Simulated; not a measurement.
## Which is lower?

The two ends of one reaction step of CH$_{4}$BFO, closed shell (PBE0-D4/def2-TZVP).

A:

| atom | x (Å) | y (Å) | z (Å) |
| --- | --- | --- | --- |
| B1 | -0.2148 | -0.6467 | 0.7468 |
| H2 | 0.6724 | -0.5176 | -2.1177 |
| O3 | -1.2673 | -0.1600 | 0.1062 |
| C4 | -0.3070 | 0.8504 | 0.7382 |
| H5 | 1.4115 | -0.5839 | -2.0323 |
| F6 | 0.2899 | -1.8173 | 1.0282 |
| H7 | 0.1926 | 1.4612 | -0.0081 |
| H8 | -0.7774 | 1.4139 | 1.5386 |

B:

B1  (-0.068, -1.298, -0.258)
H2  (0.821, -1.216, -1.057)
O3  (-0.531, -0.246, 0.429)
C4  (0.003, 1.051, 0.256)
H5  (0.814, 1.058, -0.477)
F6  (-0.630, -2.475, -0.030)
H7  (-0.792, 1.719, -0.078)
H8  (0.382, 1.407, 1.216)
(Å)

Computed with an electronic-structure code (basis: def2-TZVPP); correlated methods freeze the cores. B3LYP uses VWN-RPA correlation.

Question: Which structure is lower at CCSD(T), and by how much? (An estimate is asked for; the value comes from the calculation.)

Answer: By the calculation: B, by 209.2 kJ/mol (electronic energy, against the other). By their contacts, A is a complex of CH₂BFO ([F][B]1[CH2][O]1) + H₂ and B is CH₄BFO ([CH3][O][BH][F]).

All methods give the same order:

```tsv
method	E(B) − E(A) (kJ/mol)
SPW92	-217.1
PBE-D4	-193.0
BLYP-D4	-193.9
r2SCAN-D4	-203.2
B97M-V	-200.1
PBE0-D4	-209.9
B3LYP-D4	-209.1
r2SCAN0-D4	-215.5
BHLYP-D4	-229.6
CAM-B3LYP-D4	-218.7
wB97X-V	-211.4
wB97M-V	-207.4
B2PLYP	-209.2
PBE-QIDH	-217.1
RPA on PBE	-202.5
HF	-241.6
MP2	-204.9
CCSD	-216.0
CCSD(T)	-209.2
```

No T1 diagnostic of these runs exceeds 0.014.

Labels in which every atom is bracketed show which atoms are joined, not bond orders.

For scale, one of the runs: CCSD(T)/def2-TZVPP, 180 basis functions, launched by `dft run in.yaml --threads 2 --pin off --events-out ev --progress --plain --max-ram 4352MiB`. Hardware: 2 CPU threads of an Intel Xeon Platinum 8488C, shared host. Wall time 36 s; peak host memory 1.9 GiB.
